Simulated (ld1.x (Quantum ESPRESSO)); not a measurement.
# Transferability test, PAW potential for vanadium (V)

ld1.x (Quantum ESPRESSO) 7.5 input, shortened:

```
&input
   title='V', zed=23., rel=1, dft='PBESOL', iswitch=3,
   config='[Ar] 3d3 4s1.75 4p0.25'
 /
 &inputp
   pseudotype=3, lpaw=.true., tm=.true., lloc=-1, rcloc=1.80,
   nlcc=.true., new_core_ps=.true.,
   which_augfun='PSQ', rmatch_augfun_nc=.true.
 /
6
3S  1  0   2.00   0.00  1.30  1.70  0.0
4S  2  0   1.75   0.00  1.30  1.70  0.0
3P  2  1   6.00   0.00  1.50  1.95  0.0
4P  3  1   0.25   0.00  1.50  1.95  0.0
3D  3  2   3.00   0.00  2.20  2.30  0.0
3D  3  2   0.00   1.05  2.20  2.30  0.0
 &test
   configts(1)='3s2 3p6 3d3 4s1.75 4p0.25'
 /
```

Energies are relative to the spin-unpolarised reference configuration 3s2 3p6 3d3 4s1.75 4p0.25; without spin polarisation the order of configurations can differ from experiment. Not all tests gave a result: test run stopped at test 7 of 7 (negative rho).

Its overlap operator is not positive definite in a basis up to 400 Ry (lowest eigenvalue s -0.95), so the file is unfit for use: the generalised eigenproblem breaks down once the basis is large enough, and its test numbers describe a broken file.

```csv
valence configuration,charge,ΔE all-electron (eV),error AE − PS (meV)
3s2 3p6 3d3 4s2 4p0,0,-0.827,+0.3
3s2 3p6 3d3 4s1 4p0,+1,6.922,-0.2
3s2 3p6 3d3 4s0 4p0,+2,21.125,-4.3
3s2 3p6 3d3 4s0 4p2,0,6.051,-3.7
3s2 3p6 3d3 4s0 4p1,+1,11.037,-2.8
3s2 3p6 3d3.5 4s1.5 4p0,0,-0.775,+4.8
```

The ghost test of this file was not conclusive.

Run time: the run behind this took 2.1 s of wall time on one thread (processor not recorded).
